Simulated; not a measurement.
Reactions of CH5ClO2Si (`C[Si](O)(O)Cl`).

Computed with an electronic-structure code on PBE0-D4/def2-TZVP structures; ΔE is electronic, products minus reactants. CCSD(T)/CBS is the MP2 limit (def2-TZVPP, def2-QZVPP) plus CCSD(T) − MP2 in def2-TZVPP, frozen cores. This one scheme is used for every species, atoms too. Functionals use def2-TZVPP. Open shells (•) are unrestricted, without spin–orbit coupling. For Br outer-core shells are correlated without core-valence functions, so the limit isn't a true one: a few kJ/mol of doubt a bond, and 10 to 20 or more in all where bonds break to atoms. Scalar relativity is left out up to krypton. Each species was taken in one conformer, which may not be the lowest.

```
                                          reaction  ωB97M-V (kcal/mol)
     `C[Si](O)(O)Cl` + H–F → `O[Si](O)(F)Cl` + CH₄               -34.2
        `C[Si](O)(O)Cl` + H₂ → `C[SiH](O)Cl` + H₂O                24.3
      `C[Si](O)(O)Cl` + H₂O → `C[Si](O)(O)O` + HCl                -0.3
  `C[Si](O)(O)Cl` + CH₃OH → `CO[Si](C)(O)Cl` + H₂O                -0.4
       `C[Si](O)(O)Cl` → `[CH2][Si](O)(O)Cl`• + H•               110.0
    `C[Si](O)(O)Cl` + HCl → `O[Si](O)(Cl)Cl` + CH₄               -21.7
                `C[Si](O)(O)Cl` → `C[Si]Cl` + `OO`               178.5
     `C[Si](O)(O)Cl` + HBr → `C[Si](O)(O)Br` + HCl                 1.5
     `C[Si](O)(O)Cl` + H–F → `C[Si](O)(F)Cl` + H₂O               -10.2
`C[Si](O)(O)Cl` + SiH₄ → `C[Si](O)(O)[SiH3]` + HCl                32.5
```

Give the CCSD(T)/CBS values in the same order. (Best estimate.)

Computed: -33.7, 23.3, -0.1, -1.2, 110.2, -21.6, 182.0, 0.8, -10.0, 30.9 kcal/mol.

Largest T1 diagnostic: 0.012, for `C[Si]Cl`.

Wall-clock times of runs on species here (2 to 13 atoms): PBE0-D4/def2-TZVPP single point (20 runs), 0.05 to 7 s each on 2 to 4 threads, plus one NVIDIA H100 GPU for one of the runs; PBE0-D4/def2-TZVP vibrational analysis (17 runs), 0.15 s to 2.6 min each on 2 to 4 threads, plus one NVIDIA H100 GPU for one of the runs. They ran on various AMD EPYC, Arm Neoverse and Intel Xeon processors (where recorded). Some hosts and some GPUs were shared, so the times are rough. The program was a development build.
